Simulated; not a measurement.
Reactions of AsGeH5O, SMILES `O[AsH][GeH3]`.

Program: an electronic-structure code. Geometries: PBE0-D4/def2-TZVP. ΔE: electronic, gas phase. CCSD(T)/CBS adds triple-zeta CCSD(T) − MP2 to the extrapolated MP2 energy (def2 sets, frozen cores). This one scheme is used for every species. Functionals use def2-TZVPP. def2 core potentials past Kr. For As, Ge, Sb, Te outer-core shells are correlated without core-valence functions, which leaves a few kJ/mol of doubt a bond. Scalar relativity is left out up to krypton. One conformer a species, not always the lowest. Close contacts that the SMILES don't draw, and that count in the energies: O···B 1.81 Å in `BC(O)(F)Cl`; Cl···B 2.11 Å in `B[C](F)(Cl)[GeH3]`.

```csv
reaction,CCSD(T)/CBS(def2) (kcal/mol)
`O[AsH][GeH3]` + `CN[SiH](O)O` → `CN[AsH]O` + `O[SiH](O)[GeH3]`,22.1
`O[AsH][GeH3]` + `[SiH3][SbH2]` → `[GeH3][AsH][SbH2]` + silanol,?
`O[AsH][GeH3]` + `C[Te][SiH2][SiH3]` → `C[Te][AsH]O` + `[SiH3][SiH2][GeH3]`,?
`O[AsH][GeH3]` + `F[SiH](F)O[SiH3]` → `F[SiH](F)[O][GeH3]` + `O[AsH][SiH3]`,17.6
`O[AsH][GeH3]` + `[CH3][Ge]([OH])([OH])[OH]` → `[CH3][Ge]([OH])([OH])[GeH3]` + `O[AsH]O`,11.9
`O[AsH][GeH3]` + `BC(O)(F)Cl` → `B[C](F)(Cl)[GeH3]` + `O[AsH]O`,-8.3
`O[AsH][GeH3]` + `[SiH3]Cl` → `O[AsH][SiH3]` + `[Cl][GeH3]`,8.1
```

(1) Fill in the missing values. (Estimate.)

Largest T1 diagnostic: 0.014, for `[SiH3][SbH2]`.

Answers

(1) Computed: `O[AsH][GeH3]` + `[SiH3][SbH2]` → `[GeH3][AsH][SbH2]` + silanol: -36.4 kcal/mol; `O[AsH][GeH3]` + `C[Te][SiH2][SiH3]` → `C[Te][AsH]O` + `[SiH3][SiH2][GeH3]`: +0.7 kcal/mol.

Wall-clock times of runs on species here (5 to 13 atoms): PBE0-D4/def2-TZVPP single point (20 runs), 1 to 13 s each on 2 to 4 threads, plus one NVIDIA H100 GPU for one of the runs; PBE0-D4/def2-TZVP vibrational analysis (15 runs), 13 s to 3.6 min each on 2 to 4 threads. They ran on various AMD EPYC, Arm Neoverse and Intel Xeon processors (where recorded). Some hosts and some GPUs were shared, so the times are rough. The program was a development build.
